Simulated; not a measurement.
C$_{3}$H$_{9}$AlSi, SMILES `C[Si]1([AlH2])CC1`. Charge 0, multiplicity 1.

Z-matrix (Å, degrees):
```
C
Si 1 1.877
H 1 1.093 2 109.8
H 1 1.092 2 111.3 3 119.7
H 1 1.092 2 111.3 3 -119.7
Al 2 2.404 1 125.5 3 179.9
C 2 1.885 1 114.5 3 -26.3
C 2 1.885 1 114.5 3 26.0
H 6 1.590 2 123.6 1 0.0
H 6 1.590 2 117.0 1 -180.0
H 7 1.084 2 119.6 1 -149.5
H 7 1.086 2 116.3 1 -8.0
H 8 1.086 2 116.3 1 8.0
H 8 1.084 2 119.6 1 149.5
```

Question: Give the diagnostics of a CCSD(T)/def2-TZVPP run (frozen core). (Best estimate.)

Answer: the program gave: T1 = 0.0121, largest single amplitude 0.032, largest double 0.026, (T) share of the correlation energy 4.1 %, 10 CCSD cycles. The RHF solution is stable towards an unrestricted one. T1 lies under the customary mark of 0.02 for closed shells.
